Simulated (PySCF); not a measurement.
A PySCF script (with the pyscf-properties extension) for the NMR shieldings of `InChI=1S/C5H6BO5/c1-3-6(9-2)10-4(7)5(8)11-6/h3H,1H2,2H3/q-1`, on a GFN2-xTB geometry:

```python
import basis_set_exchange as bse
import numpy as np
from pyscf import gto, dft
from pyscf.prop import nmr

atoms = """
C     2.409855    1.557611   -0.004080
C     1.090715    1.545984    0.074378
B     0.175402    0.225568    0.068356
O     0.927915   -0.966534    0.322624
C     0.244176   -2.186114    0.314197
O    -0.996923    0.385964    1.061457
C    -2.139343    0.383982    0.445382
O    -3.228949    0.493576    0.970151
C    -1.882800    0.222314   -1.069587
O    -2.738366    0.183141   -1.930487
O    -0.603108    0.138334   -1.267863
H     2.958999    0.632875   -0.061664
H     2.996215    2.468529   -0.010098
H     0.568533    2.497488    0.132322
H    -0.186193   -2.399803   -0.673335
H    -0.568395   -2.201781    1.052905
H     0.965269   -2.969105    0.565433
"""
names = dict.fromkeys(["C", "B", "O", "H"], "pcSseg-1")
basis = {el: gto.basis.parse(bse.get_basis(n, elements=[el], fmt="nwchem")) for el, n in names.items()}
mol = gto.M(atom=atoms, basis=basis, charge=-1, verbose=0)
mf = dft.RKS(mol, xc="PBE0")
mf.grids.level = 2
mf.grids.alignment = dft.numint.BLKSIZE   # the property module wants whole blocks of grid points
mf.conv_tol = 1e-9
mf.kernel()

calc = nmr.RKS(mf)   # GIAO
C = mf.mo_coeff
Co = C[:, mf.mo_occ > 0]
resp = mf.gen_response(singlet=True, hermi=2)
def vind(x):   # induced exchange potential for any number of trial vectors
    d = np.einsum("pi,xij,qj->xpq", C, 2 * x.reshape(-1, C.shape[1], Co.shape[1]), Co, optimize=True)
    return np.einsum("xpq,pi,qj->xij", resp(d - d.transpose(0, 2, 1)), C, Co, optimize=True).ravel()
mo1, _ = nmr.rhf.solve_mo1(calc, with_cphf=vind)
sigma = calc.kernel(mo1)
for i, s in enumerate(sigma):   # ppm
    print("%2d %-2s %9.2f" % (i, mol.atom_pure_symbol(i), np.trace(s) / 3))
```

Problem. Give the expected output.

Solution. 
```
 0 C      64.52
 1 C      27.73
 2 B      98.49
 3 O     309.85
 4 C     136.64
 5 O      72.90
 6 C      17.67
 7 O     -57.37
 8 C      17.89
 9 O     -57.83
10 O      71.45
11 H      26.17
12 H      26.45
13 H      25.64
14 H      28.27
15 H      28.30
16 H      28.44
```

These numbers come from an equivalent density-fitted implementation of the same equations, which agrees with the script to about 0.01 ppm for H and up to a few tenths of a ppm for heavy atoms, so last digits may differ.

Size and cost of the density-fitted run: 217 basis functions, 29 s wall time on 1 thread of an x86-64 server CPU, shared host.
